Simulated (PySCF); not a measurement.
C6H11O (charge -1).
SMILES: `C=C(CC)[C@H](C)[O-]`

A PySCF run (density fitting, gas phase, GFN2-xTB geometry) gave HOMO 2.18 eV, LUMO 4.72 eV and E = -310.185 Eh.

Task: Which of these levels was it?
A. PBE0/IGLO-II
B. PBE0/pcSseg-1
C. LDA/6-311+G(2d,p)
D. PBE0/def2-SVPD
E. B97-D/6-31G-J

Result: E. It is B97-D/6-31G-J. All candidates on this geometry:

| level and settings | kind | basis functions | SCF cycles | E (Eh) | HOMO (eV) | LUMO (eV) |
| --- | --- | --- | --- | --- | --- | --- |
| LDA/6-311+G(2d,p), level shift 0.3 Eh | LDA | 255 | 28 | -307.8146 | 0.76 | 2.77 |
| B97-D/6-31G-J | GGA | 128 | 17 | -310.1851 | 2.18 | 4.72 |
| PBE0/def2-SVPD, fitting basis def2-universal-jkfit | global hybrid | 231 | 12 | -309.8817 | -0.21 | 4.00 |
| PBE0/IGLO-II | global hybrid | 220 | 15 | -310.1596 | 0.13 | 4.82 |
| PBE0/pcSseg-1, fitting basis def2-qzvpp-jkfit | global hybrid | 174 | 12 | -310.0433 | 0.23 | 4.91 |

The nearest other candidate, by the summed differences of HOMO and LUMO, is PBE0/IGLO-II: its HOMO differs by -2.05 eV and its LUMO by +0.10 eV. B97-D ran without the empirical dispersion term, which would shift the total energy alone. Cycle counts include a coarse-grid stage where the run had one. All basis functions are spherical, in the Pople sets too. The HOMO energy is positive at B97-D/6-31G-J, LDA/6-311+G(2d,p), PBE0/IGLO-II and PBE0/pcSseg-1; such an orbital is held in place by the finite basis.

Shape of the structure used: `[CH2:1]=[C:2]([CH2:3][CH3:4])[C@H:5]([CH3:6])[O-:7]`: C1–C2–C3–C4 -32°, C1–C2–C5–C6 -88°.

Wall-clock times with 18 atoms in the input: PBE0/pcSseg-1 NMR shielding, 63 s; TDDFT PBE0/IGLO-II, 85 s; B97-D/6-31G-J NMR shielding, 89 s; PBE0/def2-SVPD indirect spin-spin coupling, 2.1 min; LDA/6-311+G(2d,p) indirect spin-spin coupling, 3.1 min. They ran on one thread (processor not recorded). Each time covers all that its run computed.
